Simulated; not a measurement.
Correlation energies from several functionals, in hartree. Species: Ba [Xe] 6s2; Cr [Ar] 3d5 4s1; Dy48+ [Ar]; Pd [Kr] 4d10; Ra2+ [Rn]. All-electron calculation, non-relativistic Kohn-Sham, exchange-only B88, spin-polarised, spherical densities, point nucleus. Program: a radial shooting solver on a logarithmic mesh with Libxc functionals. Every spin shell is full or empty, so the densities are truly spherical. Functionals are evaluated on that one density, not self-consistently.

| functional | Ba | Cr | Dy48+ | Pd | Ra2+ |
|---|---|---|---|---|---|
| PW92 | -5.3541 | -1.9348 | -2.2815 | -4.3387 | -9.1239 |
| PZ | -5.3552 | -1.9248 | -2.2889 | -4.3366 | -9.1349 |
| Chachiyo | -5.2859 | -1.8982 | -2.2670 | -4.2794 | -9.0279 |
| PW91 | -3.2466 | -1.0713 | -1.0620 | -2.6038 | -5.7846 |
| AM05 | -4.9931 | -1.7730 | -2.0890 | -4.0346 | -8.6109 |
| OP (B88) | -2.7442 | -0.96553 | -0.95541 | -2.2447 | -4.6344 |
| revTPSS | -3.0472 | -0.99982 | -0.90948 | -2.4433 | -5.4345 |
| SCAN | -3.0149 | -0.99033 | -0.90018 | -2.4172 | -5.4151 |
| r2SCAN | -3.0341 | -0.99925 | -0.90839 | -2.4307 | -5.4362 |
| B95 | -3.6857 | -1.1519 | -1.3917 | -2.9191 | -6.7262 |
| Tao-Mo | -2.9078 | -0.92167 | -0.84563 | -2.3257 | -5.2759 |

Cost: 5 timed runs behind this needed 0.17 to 0.43 s of wall time each (median 0.31 s), on one thread (processor not recorded).
